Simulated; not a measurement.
Two structures of CH$_{10}$FNSi, closed shell, reached by relaxing down either side of one saddle point (PBE0-D4/def2-TZVP). Energies are electronic, without zero-point energy. Program: an electronic-structure code. Basis: def2-TZVPP and def2-QZVPP. Cores are frozen in the correlated methods. Extrapolation: Hartree–Fock as exp(−7.88 √X), correlation as X^−2.97. First:

Si1  (-0.919, -0.202, -1.271)
H2  (0.010, -1.340, -1.001)
H3  (-1.841, -0.642, -2.354)
H4  (-1.734, -0.006, -0.038)
C5  (0.018, 1.341, -1.728)
H6  (1.034, 0.289, 1.666)
F7  (1.353, 1.139, 1.327)
H8  (0.199, -1.665, 1.318)
N9  (0.466, -1.143, 2.145)
H10  (0.625, 1.177, -2.621)
H11  (-0.671, 2.164, -1.929)
H12  (0.671, 1.623, -0.899)
H13  (1.146, -1.691, 2.657)
H14  (-0.358, -1.045, 2.726)
(Å)

Second:

```
14
angstrom
Si -1.3145 0.9297 -0.3738
H 0.7461 -2.6060 -1.2101
H -1.7754 -0.4767 -0.2845
H -2.3720 1.7515 -1.0204
C 0.3041 1.0971 -1.2531
H 0.2964 -0.0303 2.1236
F -1.1814 1.4907 1.1325
H 0.7295 -2.1411 -0.6230
N 0.7334 -0.8440 1.7060
H 1.0605 0.4949 -0.7467
H 0.2081 0.7411 -2.2828
H 0.6311 2.1389 -1.2828
H 1.6846 -0.8878 2.0505
H 0.2496 -1.6583 2.0646
```

**Question.** Which bonds change from the first to the second?

**Answer.** CH₆Si ([CH3][SiH3]) + NH₃ + HF → CH₅FSi ([CH3][SiH2][F]) + NH₃ + H₂; bonds formed: Si1–F7, H2–H8, H6–N9; bonds broken: Si1–H2, H6–F7, H8–N9.

**Question.** Give the saddle point's structure and its height above each. (An estimate is asked for; the value comes from the calculation.)

**Answer.** Computed: 30.28 kcal/mol above the first and 47.04 kcal/mol above the second (CCSD(T) at an estimated basis limit (MP2 extrapolated from triple and quadruple zeta, plus CCSD(T) − MP2 in triple zeta)).
Si1  (-1.041, 0.281, -0.651)
H2  (-0.464, -1.172, -0.085)
H3  (-1.563, -0.650, -1.741)
H4  (-2.314, 1.064, -0.507)
C5  (0.352, 1.143, -1.571)
H6  (0.471, -0.151, 2.003)
F7  (-0.623, 0.815, 0.970)
H8  (0.190, -1.260, 0.811)
N9  (0.794, -1.113, 1.832)
H10  (1.131, 0.429, -1.853)
H11  (-0.038, 1.571, -2.498)
H12  (0.807, 1.943, -0.984)
H13  (1.799, -1.153, 1.707)
H14  (0.499, -1.747, 2.566)
(Å)

No T1 diagnostic of these runs exceeds 0.011.

Labels in which every atom is bracketed show which atoms are joined, not bond orders.

For scale, one of the runs: CCSD(T)/def2-TZVPP, 275 basis functions, launched by `dft run in.yaml --threads 8 --pin off --events-out ev --progress --plain --max-ram 19148MiB`. Hardware: 8 CPU threads of an Arm Neoverse V2, shared host. Wall time 110 s; peak host memory 7.7 GiB.
